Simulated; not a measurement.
Reactions of `C[SiH2]C(O)(F)F`.

Isolated molecules relaxed with PBE0-D4/def2-TZVP; ΔE leaves out vibrations. CBS: MP2 limit from def2 TZ/QZ plus the TZ coupled-cluster correction, frozen cores. This one scheme is used for every species. Functionals use def2-TZVPP. Each species was taken in one conformer, which may not be the lowest.

```
                                                                       reaction  ωB97M-V (eV)  PBE-D4 (eV)  CCSD(T)/CBS(def2) (eV)
`C[SiH2]C(O)(F)F` + `BN([SiH3])[SiH3]` → `BN([SiH3])[SiH2]C` + `OC(F)(F)[SiH3]`         -0.01        -0.02                   -0.01
                            `C[SiH2]C(O)(F)F` + `CCS` → `CCS[SiH2]C` + `OC(F)F`         -0.83        -0.86                   -0.89
                                  `C[SiH2]C(O)(F)F` + H₂ → `C[SiH2]C(O)F` + H–F         -0.31        -0.31                   -0.46
                                        `C[SiH2]C(O)(F)F` → `OC(F)F` + `C[SiH]`          2.15         2.20                    2.16
                              `C[SiH2]C(O)(F)F` + H–F → `C[SiH2]C(F)(F)F` + H₂O          0.06         0.06                    0.09
                                             `C[SiH2]C(O)(F)F` → `OC[SiH](F)CF`         -0.87        -0.80                   -0.99
```

Largest T1 diagnostic: 0.013, for `BN([SiH3])[SiH3]`.

Wall times of runs on species here: PBE0-D4/def2-TZVP vibrational analysis (10 runs), 0.15 s to 4.3 min each. They ran on 2 to 4 threads of various AMD EPYC, Arm Neoverse and Intel Xeon processors (where recorded), plus one NVIDIA H100 GPU for one of the runs. Some shared hosts and GPUs; development build.
